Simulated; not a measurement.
Reaction (redistribution): `F[SiH2]C[SiH3]` + `C[N](C)[Zr]([F])([F])[I]` → `[SiH3]C[SiH2]I` + `C[N](C)[Zr]([F])([F])[F]`

Gas-phase electronic energies from the program, PBE0-D4/def2-TZVP geometries. CCSD(T)/CBS is the MP2 limit (def2-TZVPP, def2-QZVPP) plus CCSD(T) − MP2 in def2-TZVPP, frozen cores. Functionals use def2-TZVPP. B3LYP here is the variant with VWN-RPA as its local correlation; programs differ in this. def2 core potentials past Kr. For I, Zr outer-core shells are correlated without core-valence functions, which leaves a few kJ/mol of doubt a bond. One conformer a species, not always the lowest.

`F[SiH2]C[SiH3]`:

Cartesian coordinates in Å:
```
F 0.429 2.034 -1.045
Si 0.109 1.523 0.441
C -0.665 -0.159 0.356
Si 0.295 -1.435 -0.632
H 1.394 1.473 1.183
H -0.797 2.522 1.060
H -0.767 -0.525 1.385
H -1.677 -0.076 -0.055
H 0.300 -1.080 -2.073
H 1.699 -1.498 -0.147
H -0.320 -2.780 -0.473
```

`C[N](C)[Zr]([F])([F])[I]`:

Z-matrix (Å, degrees):
```
Zr
F 1 1.903
N 1 1.988 2 107.3
F 1 1.903 2 115.6 3 -119.6
C 1 3.030 2 86.7 3 11.6
C 1 3.030 2 128.2 3 -12.5
I 1 2.745 2 110.3 3 114.4
H 5 1.097 1 121.1 2 127.5
H 5 1.094 1 77.7 2 23.9
H 5 1.097 1 126.2 2 -79.1
H 6 1.097 1 121.1 2 112.3
H 6 1.093 1 77.7 2 -144.1
H 6 1.097 1 126.2 2 -41.1
```

`[SiH3]C[SiH2]I`:

Cartesian coordinates in Å:
```
Si 0.903 -0.585 1.282
C 0.327 0.650 -0.010
Si -1.033 0.012 -1.105
I -1.693 1.710 -2.743
H 1.415 -1.814 0.621
H 1.988 0.000 2.112
H -0.229 -0.962 2.169
H -0.023 1.556 0.495
H 1.179 0.935 -0.635
H -0.591 -1.179 -1.869
H -2.244 -0.323 -0.316
```

`C[N](C)[Zr]([F])([F])[F]`:

Z-matrix (Å, degrees):
```
Zr
F 1 1.911
N 1 2.005 2 107.7
F 1 1.911 2 115.2 3 120.2
C 1 3.048 2 128.2 3 12.7
C 1 3.047 2 87.2 3 -11.3
F 1 1.916 2 109.0 3 -116.9
H 5 1.098 1 125.8 2 41.5
H 5 1.098 1 122.1 2 -112.3
H 5 1.094 1 77.7 2 144.3
H 6 1.098 1 122.1 2 -127.8
H 6 1.094 1 77.7 2 -24.4
H 6 1.098 1 125.8 2 78.3
```

Question: Is it downhill or uphill in electronic energy at CCSD(T)/CBS, and by how much? (An estimate is asked.)

Answer: the program gave: Uphill: ΔE = +0.37 eV.

Question: What do these levels give: r2SCAN-D4, B3LYP-D4, ωB97M-V, SCS-MP2/def2-TZVPP, CCSD/def2-TZVPP, HF/CBS(def2)? (Best estimate.)

Answer: The calculation gave: r2SCAN-D4 0.31, B3LYP-D4 0.31, ωB97M-V 0.30, SCS-MP2/def2-TZVPP 0.44, CCSD/def2-TZVPP 0.41, HF/CBS(def2) 0.49 eV.

Largest T1 diagnostic among the species: 0.016.

From PBE to PBE0 (25 % exact exchange), in def2-TZVPP and without D4, ΔE moves by +0.08 eV.

Wall-clock times of runs on species here (11 to 13 atoms): PBE0-D4/def2-TZVPP single point (4 runs), 2.2 to 7 s each on 2 to 4 threads, plus one NVIDIA H100 GPU for 2 of the runs; B97M-V/def2-TZVPP single point (2 runs), 10 s each on one NVIDIA H100 GPU, with 2 threads; MP2/def2-QZVPP single point (4 runs), 11 to 35 s each on 2 to 4 threads, plus one NVIDIA H100 GPU for 2 of the runs; PBE0-D4/def2-TZVP vibrational analysis (2 runs), 3 to 3.8 min each on one NVIDIA H100 GPU, with 2 threads. They ran on various AMD EPYC and Arm Neoverse processors. The hosts and some GPUs were shared with other jobs. The program was a development build.
